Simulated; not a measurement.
Neutral neptunium, configuration [Rn] 5f4 7s2 7d1 (not the ground configuration). All-electron calculation, scalar-relativistic Kohn-Sham, PBE, spin-polarised, spherical densities, finite nucleus; open shells are filled with parallel spins first (spin-orbit coupling, left out, can overturn this in heavy ions); Fermi nuclear charge, rms radius 5.7436 fm. Program: a radial shooting solver on a logarithmic mesh with Libxc functionals.

Normalised radial functions P(r) = r R(r), r in bohr:

```
   r/bohr * 6d up (the largest magnitude, 0.655, reaches the edge; | marks zero)
0.0007646                             *
0.0009117                             *
 0.001087                             *
 0.001296                             *
 0.001546                             *
 0.001843                             *
 0.002198                             *
 0.002621                             *
 0.003125                             *
 0.003727                             *
 0.004444                             *
 0.005299                             *
 0.006319                             *
 0.007535                             *
 0.008913                             *
  0.01063                             *
  0.01267                             *
  0.01511                             *
  0.01802                             |*
  0.02149                             |*
  0.02562                             |*
  0.03056                             | *
  0.03644                             | *
  0.04345                             |  *
  0.05181                             |   *
  0.06178                             |    *
  0.07367                             |     *
  0.08784                             |     *
   0.1047                             |    *
   0.1249                             |  *
   0.1489                             *
   0.1776                          *  |
   0.2118                       *     |
   0.2525                     *       |
   0.3011                      *      |
   0.3591                         *   |
   0.4282                             | *
   0.5106                             |       *
   0.6088                             |           *
    0.726                             |           *
   0.8657                             |       *
    1.032                             |*
    1.231                    *        |
    1.468            *                |
     1.75     *                       |
    2.087  *                          |
    2.469  *                          |
    2.944     *                       |
    3.511         *                   |
    4.186               *             |
    4.992                    *        |
    5.952                        *    |
    7.098                          *  |
    8.464                            *|
    10.09                             *
    12.03                             *
    14.35                             *
    17.11                             *
    20.41                             *
    24.33                             *
    29.01                             *
     34.6                             *
```

6d up (empty): eigenvalue -6.343 eV, 3 radial nodes at r = 0.153, 0.407, 1.05 bohr, <r> = 2.80 bohr, 90 % of the charge inside 4.27 bohr.

The calculation behind this took 0.61 s of wall time on one thread (processor not recorded).
